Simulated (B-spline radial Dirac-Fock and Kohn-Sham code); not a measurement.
Fm: non-radiative channels of the 4p3/2 vacancy

System: neutral fermium, [Rn] 5f12 7s2.

Model: a relativistic independent-particle model: LDA orbitals of the hole state, radiative multipoles to third order, Auger rates from the Coulomb interaction with a continuum orbital, Dirac-Fock energies. Program: a radial B-spline solver. Kinetic energies are configuration averages from the vacuum level; the two-hole energies are estimated from single-hole states.

```csv
transition,kinetic energy (eV),width (meV),share (%)
N3-N4O3,10.45,529,5.4
N3-N5O3,77.29,1420,14.4
N3-N4O5,150.4,303,3.1
N3-N5O4,202.2,1300,13.2
N3-N5O5,217.4,1540,15.7
N3-N5P1,298.0,241,2.5
N3-N5P2,326.0,218,2.2
N3-N7O1,–,271,2.8
N3-N6O3,–,548,5.6
N3-N7O3,–,662,6.7
```

A dash stands for an energy that rests on an unreliable hole state.

Coster-Kronig rates are the weakest part of this model and often come out 1.5 to 2.5 times too large. The listed channels hold 71 % of the non-radiative rate. Summed by principal shells, of 9.85 eV in all: NNO 81.6 %, NNP 9.8 %, NOO 6.6 %, NOP 0.9 %, NNN 0.6 %, NNQ 0.4 %.

Values without a named source are computed, but for edge energies of neutral atoms, which are taken from tables.
